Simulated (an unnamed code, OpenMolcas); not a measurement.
## Errors in the atomisation enthalpy at 298 K

10 molecules with two or more fluorines; the atomisation enthalpy at 298 K in kJ/mol, computed less measured. Shapes, held fixed at every level: PBE0-D4/def2-TZVP. Flexible molecules stand in one conformer, not always the lowest. Thermal terms are harmonic and unscaled (PBE0-D4/def2-TZVP); the spin-orbit lowering of the free atoms is taken from their spectra. Programs: unnamed code, OpenMolcas 26.06. Measured values: Active Thermochemical Tables, CRC Handbook of Chemistry and Physics, NIST-JANAF tables.

Levels: A = HF/STO-3G; B = wB97X-V/def2-TZVPP; C = CCSD(T)/def2-SVP; D = CCSD(T)/CBS estimate.

```tsv
molecule	from tabulated heats	A	B	C	D
B(OH)F2 (difluorohydroxyborane)	2280	-639	-5	-98	+6
CF4 (tetrafluoromethane)	1968	-885	+7	-93	-3
CH2F2 (SMILES FCF)	1763	-466	0	-95	-1
CHClF2 (difluorochloromethane)	1698	-568	+6	-111	-2
SiH2F2 (SMILES F[SiH2]F)	1836	-578	-23	-178	-9
C2F3N (cyanotrifluoromethane)	2640	-1236	+9	-140	-11
C2H3F3 (1,1,2-trifluoroethane)	3057	-812	-56	-214	-66
C2H4F2 (1,2-difluoroethane)	2915	-525	+1	-147	-4
C2H4F2 (1,1-difluoroethane)	2965	-529	+6	-134	0
Si(CH3)F3	3292	-929	+30	-216	+48
```

(1) Which level does best on this set, which worst, and which err to one side?

Results:

(1) 
```csv
level,kind,mean error,mean absolute error,worst case
HF/STO-3G,Hartree–Fock,-716.7,716.7,C2F3N
wB97X-V/def2-TZVPP,range-separated hybrid,-2.5,14.3,C2H3F3
CCSD(T)/def2-SVP,coupled cluster or CI,-142.6,142.6,Si(CH3)F3
CCSD(T)/CBS estimate,coupled cluster or CI,-4.2,15.0,C2H3F3
```

On this set wB97X-V/def2-TZVPP has the smallest mean absolute error and HF/STO-3G the largest. HF/STO-3G is too low in 10 of 10; CCSD(T)/def2-SVP is too low in 10 of 10; CCSD(T)/CBS estimate is too low in 7 of 10. The heats of C2F3N come from older tables and can be uncertain by 10 kJ/mol or more. Heats of the atoms come from ATcT where it has them, that of boron, 570 kJ/mol, from recent work. The levels differ in basis as well as in method. The tabulated values of B(OH)F2, SiH2F2, C2H3F3, Si(CH3)F3 are in doubt (older tables, estimates, or at odds with other calculations) and kept here. Over the 6 molecules whose values aren't doubted the mean absolute errors are A 701.5; B 4.8; C 120.0; D 3.5. The smallest two are near a tie. Hartree–Fock lacks correlation and underbinds. Correlated wave functions converge slowly with the basis. The CBS estimate extrapolates MP2 from def2-TZVPP and def2-QZVPP and adds CCSD(T) − MP2 in the triple-zeta set, cores frozen. The set is small.

Wall-clock times, where recorded: CCSD(T)/def2-SVP single point in the unnamed code (10 runs, 5 to 8 atoms), 0.3 to 4.4 s each on 2 to 4 threads; wB97X-V/def2-TZVPP single point in the unnamed code (10 runs, 5 to 8 atoms), 1.4 to 7 s each on 2 to 4 threads; PBE0-D4/def2-TZVP vibrational analysis in the unnamed code (10 runs, 5 to 8 atoms), 4.1 to 87 s each on 2 to 4 threads. They ran on various Arm Neoverse and Intel Xeon processors (where recorded). Each time covers all that its run computed. Some hosts were shared with other jobs. The unnamed code was a development build.
